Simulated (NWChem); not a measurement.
```json
[
 {"": "A", "SMILES": "[CH3][Ge]([CH3])([CH3])[CH3]", "formula": "C4H12Ge", "geometry optimised at": "B3LYP/6-31G* (spherical d)"},
 {"": "B", "SMILES": "F[Si]1(OCO1)F", "formula": "CH2F2O2Si", "geometry optimised at": "PBE0/def2-SVP"},
 {"": "C", "SMILES": "Cl[Te]Cl", "formula": "TeCl2", "geometry optimised at": "PBE0/def2-SVP"},
 {"": "D", "SMILES": "O=C1O[SiH2][C@H]1F", "formula": "C2H3FO2Si", "geometry optimised at": "PBE0/def2-SVP"}
]
```

### Question
Rank by dipole moment, lowest first, as NWChem gives it at PBE/def2-SVP; def2 core potentials past Kr. Flexible species stand in one conformer each, which need not be the lowest.

### Answer
A (0.00 D), B (1.29 D), C (1.98 D), D (3.73 D)
